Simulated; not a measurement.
Results of a calculation; reference values are marked as such.
Isoelectronic series with 62 electrons, each ion in its NIST ground configuration. Level of theory: Dirac Kohn-Sham, PBEsol, spin-unpolarised, spherical densities, finite nucleus; open shells fill j = l - 1/2 first; Fermi nuclear charge, rms radius of each element as measured or else 0.836 A^(1/3) + 0.57 fm (a radial shooting solver on a logarithmic mesh with Libxc functionals). Total energies (hartree) and mean radii <r> (bohr) (* marks an orbital that is empty in some or all of the ions):

ion	configuration	E (hartree)	4f7/2*	4f5/2	5s1/2	4d5/2
Sm	[Xe] 4f6 6s2	-10430.2036	1.038	1.014	1.411	0.6756
Yb8+	[Kr] 4d10 4f12 5s2 5p2	-14051.3409	0.6689	0.6611	1.110	0.5605
Pt16+	[Kr] 4d10 4f14 5s2	-18349.3879	0.4936	0.4880	0.8669	0.4680
Rn24+	[Kr] 4d10 4f14 5s2	-23372.3006	0.3927	0.3879	0.7018	0.3962
Pu32+	[Kr] 4d10 4f14 5s2	-29194.4331	0.3294	0.3248	0.5869	0.3430
No40+	[Kr] 4d10 4f14 5s2	-35926.5617	0.2850	0.2803	0.5011	0.3022

4f7/2 drops below 5s1/2 between Pt16+ and Rn24+. 4f5/2 drops below 5s1/2 between Pt16+ and Rn24+.

Time and hardware: 6 timed runs behind this needed 0.11 to 3.9 s of wall time each (median 0.12 s), on one thread of Intel Xeon Platinum 8375C. The hosts were shared with other jobs.
